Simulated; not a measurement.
The numbers below are computed, except where a source is named.
Correlation energies from several functionals, in hartree. Species: Pb4+ [Xe] 4f14 5d10; Ar [Ar]; Mo [Kr] 4d5 5s1. Level of theory: non-relativistic Kohn-Sham, exchange-only B88, spin-polarised, spherical densities, point nucleus (a radial shooting solver on a logarithmic mesh with Libxc functionals). Every spin shell is full or empty, so the densities are truly spherical. Functionals are evaluated on that one density, not self-consistently.

| functional | Pb4+ | Ar | Mo |
|---|---|---|---|
| PW92 | -8.3669 | -1.4227 | -3.8119 |
| PZ | -8.3741 | -1.4207 | -3.8048 |
| Wigner | -4.2569 | -0.92942 | -2.0708 |
| PBEsol | -5.5042 | -0.81571 | -2.3657 |
| LYP | -4.3241 | -0.75101 | -1.9973 |
| P86 | -5.5242 | -0.79863 | -2.3594 |
| AM05 | -7.8943 | -1.2923 | -3.5395 |
| OP (B88) | -4.2614 | -0.72481 | -1.9275 |
| TPSS | -4.9233 | -0.70720 | -2.0741 |
| SCAN | -4.9281 | -0.69147 | -2.0843 |
| r2SCAN | -4.9425 | -0.69802 | -2.1019 |
| B95 | -6.1367 | -0.81460 | -2.5012 |

Cost: 3 timed runs behind this needed 0.09 to 0.18 s of wall time each, on one thread (processor not recorded).
